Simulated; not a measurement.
Ts, configuration [Rn] 5f14 6d10 7s2 7p5 (a chosen configuration; the ground configuration is not known).

Method: non-relativistic Kohn-Sham, PBEsol, spin-unpolarised, spherical densities, point nucleus; relativity is left out, which matters for an element this heavy; computed with a radial shooting solver on a logarithmic mesh with Libxc functionals.

Energy parts (eV):
total: -1235370.24
kinetic: 1235162.38
electron-nucleus: -2923891.06
Hartree: 470660.14
exchange-correlation: -17301.70

Orbitals (lengths in bohr, moments of r in powers of bohr; r(90%) holds 90 % of the orbital's charge):
orbital  occ.  eigenvalue (eV)      <r^2>  r(90%)   <1/r>
1s          2        -165455.4  0.0002224  0.0229   116.4
2s          2        -30156.35   0.003356  0.0819   27.88
2p          6        -29403.40   0.002449  0.0725   27.94
3s          2        -8266.235    0.01952   0.190   11.21
3p          6        -7877.746    0.01760   0.183   11.19
3d         10        -7150.432    0.01304   0.163   11.17
4s          2        -2409.036    0.08095   0.380   5.318
4p          6        -2214.946    0.07942   0.379   5.257
4d         10        -1849.235    0.07472   0.374   5.141
4f         14        -1332.537    0.06252   0.352   4.975
5s          2        -630.9938     0.2988   0.724   2.667
5p          6        -543.7364     0.3114   0.743   2.590
5d         10        -383.8374     0.3414   0.787   2.427
5f         14        -174.8687     0.4171   0.892   2.133
6s          2        -123.1417      1.200    1.45   1.266
6p          6         -91.5998      1.365    1.56   1.182
6d         10         -39.4223      1.941    1.90  0.9852
7s          2         -13.3674      6.795    3.53  0.5099
7p          5          -6.4158      9.872    4.33  0.4236

The highest occupied level is 7p at -6.416 eV. The density falls to 0.001 e/bohr^3 at r = 4.98 bohr. Virial ratio -V/T = 2.00017. Summed over all electrons, <r^2> = 107.2 bohr^2, which gives a Langevin (diamagnetic) susceptibility term of -84.9 x 10^-6 cm^3/mol.

The calculation behind this took 0.16 s on one thread (processor not recorded).
